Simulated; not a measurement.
The molybdenum ion Mo4+, 38 electrons, occupied as [Kr] 4d2 (the NIST ground configuration). Method: Dirac Kohn-Sham, LDA (Slater exchange, Perdew-Wang correlation), spin-unpolarised, spherical densities, point nucleus; open shells are shared between the two j in proportion to 2j + 1; computed with a radial shooting solver on a logarithmic mesh with Libxc functionals.

Unscreened Slater integrals over Kohn-Sham orbitals (hartree). Large and small components are both included.

F0(4d5/2,4d5/2): 0.59256
F2(4d5/2,4d5/2): 0.30280
F4(4d5/2,4d5/2): 0.19999
F0(4d5/2,4d3/2): 0.59452
F2(4d5/2,4d3/2): 0.30372
G2(4d5/2,4d3/2): 0.30362
G4(4d5/2,4d3/2): 0.20052
F0(4d5/2,4p3/2): 0.65631
F2(4d5/2,4p3/2): 0.32792
G1(4d5/2,4p3/2): 0.41109
G3(4d5/2,4p3/2): 0.25249
F0(4d5/2,4p1/2): 0.66164
G3(4d5/2,4p1/2): 0.25007
F0(4d3/2,4d3/2): 0.59650
F2(4d3/2,4d3/2): 0.30468
F0(4d3/2,4p3/2): 0.65908
F2(4d3/2,4p3/2): 0.33002
G1(4d3/2,4p3/2): 0.41456
G3(4d3/2,4p3/2): 0.25465
F0(4d3/2,4p1/2): 0.66450
G1(4d3/2,4p1/2): 0.41145
F0(4p3/2,4p3/2): 0.74852
F2(4p3/2,4p3/2): 0.39455
F0(4p3/2,4p1/2): 0.75686
G2(4p3/2,4p1/2): 0.39812
F0(4p1/2,4p1/2): 0.76559

Timing: the calculation behind this needed 0.12 s of wall time on one thread (processor not recorded).
